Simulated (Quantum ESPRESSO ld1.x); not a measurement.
Results of a calculation; reference values are marked as such.
Q: These are the eigenvalues of the occupied orbitals of an atom or ion with whole-number occupations (hartree). Code: ld1.x of Quantum ESPRESSO 7.5. Model: scalar-relativistic Kohn-Sham, revPBE, spin-unpolarised, spherical densities, point nucleus.

orbital  eigenvalue
1s         -3631.25
2s         -665.896
2p         -565.224
3s         -167.576
3p         -139.122
3d         -111.947
4s         -44.2206
4p         -34.9032
4d         -24.6917
4f         -13.5617
5s         -12.8638
5p         -10.0831
5d         -6.93299

Which element is it, and in what charge state? The configuration may be excited.

A: Z = 86, radon, charge +10: Rn10+ in [Xe] 4f14 5d8. The list shows which subshells hold electrons but not how many an open one holds; the 1s level, -3631.3 hartree, gives Z - s = 85.2 by -(Z - s)^2/2, which with screening and relativity narrows Z to a few neighbours, and the depths of the outer levels then fix element, charge and occupations together.

Timing: the run behind this took 0.78 s (wall time) on one thread (processor not recorded).
